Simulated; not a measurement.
Values are calculated unless marked as measured or tabulated.
Mg4+, configuration [He] 2s1.5 2p4 3p0.5 (fractional occupations, a model configuration). Level of theory: non-relativistic Kohn-Sham, TPSS, spin-polarised, spherical densities, point nucleus; open shells are filled with parallel spins first; meta-GGA in the generalised Kohn-Sham scheme (a radial shooting solver on a logarithmic mesh with Libxc functionals).

Radial electron density D(r) = 4 pi r^2 rho(r):

```
   r/bohr * D(r) (the largest magnitude, 13.2, reaches the edge; | marks zero)
  0.01353 |       *
  0.01525 |        *
  0.01706 |          *
  0.01923 |            *
  0.02169 |               *
  0.02426 |                  *
  0.02735 |                     *
  0.03083 |                         *
  0.03449 |                             *
  0.03889 |                                 *
  0.04384 |                                     *
  0.04904 |                                         *
  0.05529 |                                             *
  0.06234 |                                                 *
  0.06973 |                                                    *
  0.07862 |                                                      *
  0.08864 |                                                      *
  0.09915 |                                                     *
   0.1118 |                                                   *
    0.126 |                                               *
    0.141 |                                           *
    0.159 |                                      *
   0.1792 |                                  *
   0.2021 |                              *
    0.226 |                            *
   0.2548 |                           *
   0.2873 |                            *
   0.3214 |                              *
   0.3624 |                                 *
   0.4086 |                                   *
    0.457 |                                    *
   0.5152 |                                   *
   0.5809 |                                *
   0.6498 |                            *
   0.7326 |                       *
    0.826 |                 *
   0.9239 |            *
    1.042 |       *
    1.175 |    *
    1.314 |  *
    1.481 | *
     1.67 | *
    1.868 |*
    2.106 |*
    2.375 |*
    2.677 |*
    2.995 *
    3.377 *
    3.807 *
    4.258 *
    4.801 *
    5.413 *
```

D(r) has 2 maxima, at r = 0.0872, 0.464 bohr, and minima at 0.253 bohr, inside which lie 2.25 electrons.

Time and hardware: the calculation behind this took 0.16 s on one thread of Arm Neoverse N1. The host was shared, so the time is rough.
